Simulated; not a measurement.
Problem. All-electron calculation, scalar-relativistic Kohn-Sham, LDA (Slater exchange, Perdew-Wang correlation), spin-polarised, spherical densities, finite nucleus; open shells are filled with parallel spins first (spin-orbit coupling, left out, can overturn this in heavy ions); Fermi nuclear charge, rms radius of each element as measured or else 0.836 A^(1/3) + 0.57 fm. Program: a radial shooting solver on a logarithmic mesh with Libxc functionals. Response by self-consistent Sternheimer equations with the Hartree and adiabatic LDA kernel, the relativistic mass of each level held fixed and spin-orbit coupling left out. For heavy and open-shell atoms this level of theory can miss by tens of per cent. Rank P2+, Ni+, Mg+, Ir2+, Pu+, Tb+, Zn+ (NIST ground configurations) by static dipole polarisability, largest first.

Solution. Tb+ 65.80, Pu+ 60.44, Mg+ 30.35, Zn+ 16.03, Ir2+ 10.61, Ni+ 9.239, P2+ 9.037 bohr^3.

Time and hardware: 7 timed runs behind this took 0.45 to 3.6 s of wall time each (median 1.8 s), on one thread (processor not recorded).
